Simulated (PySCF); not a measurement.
C2H9FSi2, SMILES C[SiH2][Si@H](C)F.

Geometry optimised at PBE0-D3(BJ)/def2-SVP. The structure was generated by enumeration; whether it is a known compound was not checked. Other conformers were not sampled.

Two levels are set side by side: PBE/def2-TZVP (PySCF) and r2SCAN/def2-TZVP (PySCF). Same geometry, gas phase. Differences are taken from unrounded values.

| quantity | PBE |
|---|---|
| orbital gap (eV) | 5.45 |
| highest occupied level (eV) | -6.60 |
| lowest empty level (eV) | -1.15 |
| dipole moment (D) | 2.37 |
| mean polarisability (bohr³) | 81.9 |

### Question
These are the PBE values. What does r2SCAN give? (Estimate from the structure and the level; the computed values follow.)

### Answer

```tsv
quantity	r2SCAN	PBE minus r2SCAN
orbital gap (eV)	6.03	-0.58
highest occupied level (eV)	-6.86	0.26
lowest empty level (eV)	-0.83	-0.32
dipole moment (D)	2.42	-0.04
mean polarisability (bohr³)	79.5	2.4
```

Rough cost on one machine, each run with all the roots and properties that it gave: r2SCAN against PBE about 3 times.
